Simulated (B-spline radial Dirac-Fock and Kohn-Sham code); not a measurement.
Db⁹⁵⁺: scattering cross sections and density moments

System: Db⁹⁵⁺, configuration 1s2 2s2 2p6 (predicted ground configuration).

The run's input, task.json:

```json
{"items": [{
  "Z": 105,
  "q": 95,
  "cfg": [[1, 0, 2], [2, 0, 2], [2, 1, 6]],
  "A": 268,
  "rrms": 5.9599,
  "do": ["scatter"],
  "s": [0.0, 0.05, 0.1, 0.15, 0.2, 0.25, 0.3, 0.35, 0.4, 0.45, 0.5, 0.6, 0.7, 0.8, 0.9, 1.0, 1.1, 1.2, 1.4, 1.6, 1.8, 2.0, 2.5, 3.0, 3.5, 4.0, 5.0, 6.0],
  "pz": [0, 0.1, 0.2, 0.3, 0.4, 0.5, 0.6, 0.8, 1.0, 1.2, 1.4, 1.6, 1.8, 2.0, 2.5, 3.0, 4.0, 5.0, 7.0, 10.0, 15.0, 20.0, 30.0, 40.0, 60.0, 100.0],
  "hv_scatter": [1000, 5000, 17479.3, 20000, 30000, 50000, 100000, 200000]
}]}
```

Command: `python xray_run.py task.json out`

Method: relativistic Hartree-Fock (Dirac-Fock) wave functions, averaged over the configuration. Computed with an atomic code on a B-spline grid.

- Sum of ⟨r⟩: 0.3714 bohr
- Sum of ⟨r²⟩: 0.01934 bohr²
- Sum of ⟨1/r⟩: 595.65 per bohr
- Langevin diamagnetic susceptibility: -0.0153 × 10⁻⁶ cm³/mol
- Lamb shielding (α²/3)Σ⟨1/r⟩: 10570 ppm

Coherent scattering is the Thomson cross section weighted by f₀², without anomalous dispersion; incoherent scattering is Klein-Nishina weighted by S. The Lamb formula is the non-relativistic shielding expression. Electron correlation is left out. A dash stands where the photon energy is too low for the impulse approximation behind that column.

| hν (keV) | coherent (b) | incoherent (b) | incoherent per electron (b) |
| --- | --- | --- | --- |
| 1 | 66.52 | – | – |
| 5 | 66.37 | – | – |
| 17.4793 | 64.69 | – | – |
| 20 | 64.13 | – | – |
| 30 | 61.35 | – | – |
| 50 | 53.72 | – | – |
| 100 | 33.39 | – | – |
| 200 | 13.79 | – | – |
